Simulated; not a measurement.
Molecular dynamics of HKO

The input (input.yaml):

```yaml
crystal:
  periodic: [false, false, false]
  atoms:
    - { symbol: O, position_ang: [-0.359261, 0.046247, -0.191662] }
    - { symbol: K, position_ang: [1.544551, -0.316687, 0.810957] }
    - { symbol: H, position_ang: [-1.19629, 0.20564, -0.632495] }
basis:
  gaussian: { orbitals: def2-SVP }
hamiltonian:
  xc: pbe0
md:
  timestep: 0.5
  n_steps: 600
  ensemble: nvt_langevin
  temperature: 1000.0
  initial_velocities: maxwell_boltzmann
  seed: 390919
  friction: 0.02
scf:
  lower_state_search: "off"
```

Run as:

```bash
$ dft run input.yaml --threads 1 --pin off --max-ram 2048MiB --backend cpu --events-out ev --progress --plain --runs-dir out
```

It starts from a relaxed structure.

Output, in part (step lines, the closing report, with atoms numbered from 0):

```
md step     0: t =     0.00 fs  T =   666.7 K  F+E_penalty+E_count = -18377.55234153 eV  E_kin = 0.258520 eV  (13 SCF iters)
md step     1: t =     0.50 fs  T =   553.8 K  F+E_penalty+E_count = -18377.55143420 eV  E_kin = 0.214743 eV  (17 SCF iters)
md step     2: t =     1.00 fs  T =   667.7 K  F+E_penalty+E_count = -18377.54995177 eV  E_kin = 0.258939 eV  (17 SCF iters)
md step     3: t =     1.50 fs  T =   468.9 K  F+E_penalty+E_count = -18377.54825572 eV  E_kin = 0.181821 eV  (17 SCF iters)
md step     4: t =     2.00 fs  T =   544.9 K  F+E_penalty+E_count = -18377.54750792 eV  E_kin = 0.211297 eV  (17 SCF iters)
md step     5: t =     2.50 fs  T =   567.4 K  F+E_penalty+E_count = -18377.54735024 eV  E_kin = 0.220015 eV  (18 SCF iters)
md step     6: t =     3.00 fs  T =   549.0 K  F+E_penalty+E_count = -18377.54501462 eV  E_kin = 0.212877 eV  (18 SCF iters)
md step     7: t =     3.50 fs  T =   545.0 K  F+E_penalty+E_count = -18377.54183680 eV  E_kin = 0.211338 eV  (18 SCF iters)
[... lines left out ...]
md step   597: t =   298.50 fs  T =   627.0 K  F+E_penalty+E_count = -18377.35419867 eV  E_kin = 0.243134 eV  (18 SCF iters)
md step   598: t =   299.00 fs  T =   601.5 K  F+E_penalty+E_count = -18377.34983353 eV  E_kin = 0.233262 eV  (19 SCF iters)
md step   599: t =   299.50 fs  T =   676.8 K  F+E_penalty+E_count = -18377.34776301 eV  E_kin = 0.262431 eV  (19 SCF iters)
md step   600: t =   300.00 fs  T =   814.8 K  F+E_penalty+E_count = -18377.35237773 eV  E_kin = 0.315950 eV  (14 SCF iters)
Total energy: -18377.35246125 eV, -675.3552463342 hartree
Atom 0 at    -0.098767     0.684613    -1.381863 Å, force     1.291773    -1.602299     1.377137 eV/Å
Atom 1 at     1.423017    -0.692158    -0.160290 Å, force    -0.906082     0.792091    -0.705642 eV/Å
Atom 2 at    -0.377112     1.378417    -1.952057 Å, force    -0.385691     0.810208    -0.671495 eV/Å
Dipole moment:     1.027642    -0.851604     0.763630 e Å
```

The steps, from the saved trajectory:

```
time (fs)  T (K)  potential energy less start (eV)
        0    667                             0.000
       10    586                             0.080
       20    188                             0.205
       30    608                             0.171
       40   1091                             0.125
       50   1214                             0.141
       60   1037                             0.081
       70    790                             0.262
       80   1447                             0.158
       90   1181                             0.107
      100    656                             0.141
      110    578                             0.086
      120    268                             0.019
      130    621                             0.141
      140    906                             0.186
      150    665                             0.109
      160    427                             0.082
      170    651                             0.058
      180    572                             0.043
      190   1095                             0.106
      200    389                             0.144
      210    671                             0.129
      220    601                             0.098
      230    404                             0.113
      240    502                             0.128
      250    596                             0.142
      260    388                             0.164
      270    504                             0.150
      280    808                             0.151
      290    370                             0.164
      300    815                             0.200
```

All steps were run. The mean temperature of the second half is 43 % below the set value. A run of 0.3 ps of so small a system gives no equilibrium averages.

The same pairs are bonded in the first frame and the last. Pairs count as bonded within 1.25 times the sum of covalent radii (0.12 Å more for H–H).

Last frame:

```xyz
3
Properties=species:S:1:pos:R:3
O -0.099 0.685 -1.382
K 1.423 -0.692 -0.160
H -0.377 1.378 -1.952
```

Time of the run: 7.2 min on 1 thread of Arm Neoverse V1 (shared host), peak memory 0.082 GiB.
